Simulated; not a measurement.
C₂H₆AlGaO, SMILES `C[C](=O)[AlH][GaH2]`, one more setting.

```yaml
crystal:
  periodic: [false, false, false]
  atoms:
    - {symbol: C, position_ang: [-1.108033, 0.160019, 1.653878]}
    - {symbol: C, position_ang: [-0.253868, 0.027780, 0.411238]}
    - {symbol: O, position_ang: [0.786399, -0.485834, 0.471342]}
    - {symbol: Al, position_ang: [-0.433313, 0.597965, -1.689993]}
    - {symbol: Ga, position_ang: [1.764310, -0.580826, -1.419343]}
    - {symbol: H, position_ang: [-1.290183, 1.261430, 1.762686]}
    - {symbol: H, position_ang: [-0.681397, -0.172389, 2.523970]}
    - {symbol: H, position_ang: [-2.070778, -0.300538, 1.451828]}
    - {symbol: H, position_ang: [-1.743534, 1.300201, -2.210207]}
    - {symbol: H, position_ang: [3.137445, 0.257840, -1.234181]}
    - {symbol: H, position_ang: [1.891105, -2.134251, -1.727738]}
basis:
  gaussian: {orbitals: "6-31G*", final_grid: {core_spheres: 8, valence_spheres: 7, degree: 23}}
magnetization: {spin_polarized: true, initial_magnetization: 2}
hamiltonian: {xc: {name: HF}}
correlation: {active_space: {window: {electrons: 40, orbitals: 30}}}
scf: {lower_state_search: light}
output: {forces: true}
```

```sh
$ dft run in.yaml --threads 4 --pin off --events-out ev --progress --plain --max-ram 10444MiB
```

It prints (some lines left out):

```
Error: invalid value for `correlation.active_space`: it starts from restricted Hartree–Fock orbitals; set hamiltonian.xc: hf without magnetization.spin_polarized
```
